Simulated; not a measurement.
Gas-phase electronic energies from the program, PBE0-D4/def2-TZVP geometries. CCSD(T)/CBS adds triple-zeta CCSD(T) − MP2 to the extrapolated MP2 energy (def2 sets, frozen cores). DFT in def2-TZVPP. B3LYP here is the variant with VWN-RPA as its local correlation; programs differ in this. For Ge outer-core shells are correlated without core-valence functions, which leaves a few kJ/mol of doubt a bond. Scalar relativity is left out up to krypton. Each species was taken in one conformer, which may not be the lowest.

Reaction (redistribution): `F[SiH](F)[CH2][GeH3]` + `C#CS[SiH3]` → `C#C[SiH](F)F` + `[SiH3]S[CH2][GeH3]`

`F[SiH](F)[CH2][GeH3]`:

```xyz
11

F    -1.808   -2.243    0.588
Si   -0.952   -1.233   -0.294
F    -1.994   -0.382   -1.143
C     0.034   -0.113    0.774
Ge    0.986    1.312   -0.193
H    -0.145   -2.034   -1.237
H     0.776   -0.708    1.316
H    -0.616    0.356    1.518
H     1.966    2.004    0.768
H    -0.022    2.336   -0.731
H     1.775    0.705   -1.366
```

`C#CS[SiH3]`:

Cartesian coordinates in Å:
```
C -2.098 -0.534 -0.876
C -0.989 -0.099 -1.051
S 0.550 0.515 -1.339
Si 1.272 0.288 0.679
H -3.079 -0.918 -0.722
H 0.443 1.097 1.603
H 1.235 -1.141 1.068
H 2.667 0.791 0.637
```

`C#C[SiH](F)F`:

```xyz
7

C    -0.735   -0.338    1.798
C    -0.299   -0.128    0.694
Si    0.425    0.169   -0.935
F    -0.249   -0.801   -1.987
F     0.106    1.653   -1.381
H    -1.127   -0.522    2.773
H     1.880   -0.034   -0.961
```

`[SiH3]S[CH2][GeH3]`:

Cartesian coordinates in Å:
```
Si 0.867 1.626 1.687
S 0.820 0.915 -0.317
C -0.342 -0.464 -0.101
Ge -0.629 -1.369 -1.823
H 1.791 2.786 1.711
H -0.492 2.040 2.131
H 1.350 0.564 2.611
H 0.056 -1.187 0.615
H -1.302 -0.098 0.268
H 0.710 -1.908 -2.344
H -1.611 -2.534 -1.609
H -1.218 -0.371 -2.830
```

```tsv
level	ΔE (kJ/mol)
B3LYP	0.4
CCSD/CBS(def2)	-7.2
```

**Question.** What does CCSD(T)/CBS give? (Best estimate.)

**Answer.** The calculation gave: -6.4 kJ/mol. The listed levels differ from it by 6.8, -0.8 kJ/mol.

Largest T1 diagnostic among the species: 0.013.

In def2-TZVPP, CCSD(T) changes the Hartree–Fock value by +6.2 kJ/mol (the triples alone add +0.8 kJ/mol) and MP2 changes it by +8.7 kJ/mol.

CCSD(T)/CBS has its own doubt, a few kJ/mol and more with outer-core shells, so smaller differences from it don't rank the levels.

Wall times of runs on species here (7 to 12 atoms): PBE0-D4/def2-TZVPP single point (4 runs), 2.7 to 6.5 s each on 2 to 4 threads; PBE0-D4/def2-TZVP relaxation (4 runs), 23 to 27 s each on 2 to 4 threads, plus one NVIDIA H100 GPU for one of the runs; CCSD(T)/def2-TZVPP single point (4 runs), 7.5 s to 3.7 min each on 2 to 4 threads, plus one NVIDIA H100 GPU for one of the runs; PBE0-D4/def2-TZVP vibrational analysis (3 runs), 67 s to 3.5 min each on 2 to 4 threads. They ran on various AMD EPYC and Arm Neoverse processors (where recorded). Some hosts and some GPUs were shared with other jobs. The program was a development build.
